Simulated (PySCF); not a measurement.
## The second ionisation energy along the 6p block

Calculated with PySCF 2.14 from differences of total energies of unrestricted determinants, without spin-orbit coupling. Values in eV. The last column holds reference values (NIST; (s) semi-empirical, (t) theoretical, else measured). Unmarked ones compare directly (S terms, centres of terms, or small fine structure); those marked * lie between the lowest fine-structure levels and include a spin-orbit shift.

| element | configurations | UHF | PBE | r2SCAN | MP2 (valence) | SCS-MP2 (valence and next inner shell) | CCSD (valence and next inner shell) | reference |
| --- | --- | --- | --- | --- | --- | --- | --- | --- |
| Tl (def2-TZVPPD with the def2 core potential (60 electrons), ECP) | [Xe] 4f14 5d10 6s2 → [Xe] 4f14 5d10 6s1 | 18.362 | 20.514 | 20.329 | 18.912 | 20.324 | 20.104 | 20.428 |
| Pb (def2-TZVPPD with the def2 core potential (60 electrons), ECP) | [Xe] 4f14 5d10 6s2 6p1 → [Xe] 4f14 5d10 6s2 | 13.202 | 13.707 | 13.801 | 13.383 | 13.450 | 13.538 | 13.869 |
| Bi (def2-TZVPPD with the def2 core potential (60 electrons), ECP) | [Xe] 4f14 5d10 6s2 6p2 → [Xe] 4f14 5d10 6s2 6p1 | 15.308 | 15.763 | 15.910 | 15.576 | 15.635 | 15.708 | 16.703 * |
| Po (def2-TZVPPD with the def2 core potential (60 electrons), ECP) | [Xe] 4f14 5d10 6s2 6p3 → [Xe] 4f14 5d10 6s2 6p2 | 17.475 | 17.837 | 18.074 | 17.827 | 17.852 | 17.916 | 19.3 ± 1.7 (s) * |
| At (def2-TZVPPD with the def2 core potential (60 electrons), ECP) | [Xe] 4f14 5d10 6s2 6p4 → [Xe] 4f14 5d10 6s2 6p3 | 16.644 | 17.724 | 17.673 | 17.251 | 17.398 | 17.455 | 17.88 ± 0.02 (s) * |
| Rn (def2-TZVPPD with the def2 core potential (60 electrons), ECP) | [Xe] 4f14 5d10 6s2 6p5 → [Xe] 4f14 5d10 6s2 6p4 | 18.839 | 19.824 | 19.816 | 19.508 | 19.633 | 19.625 | 18.99 ± 0.06 (t) * |

For Bi, Po, At, Rn a determinant mixes LS terms or the coupling is close to jj, so these rows are model values.

"Valence" correlates the outer s and p shells and, in groups 3 to 12 and the f block, the outer d or f shell, open or full, or the next shell where the ion has no valence electron left; the wider scheme adds the next inner shell.
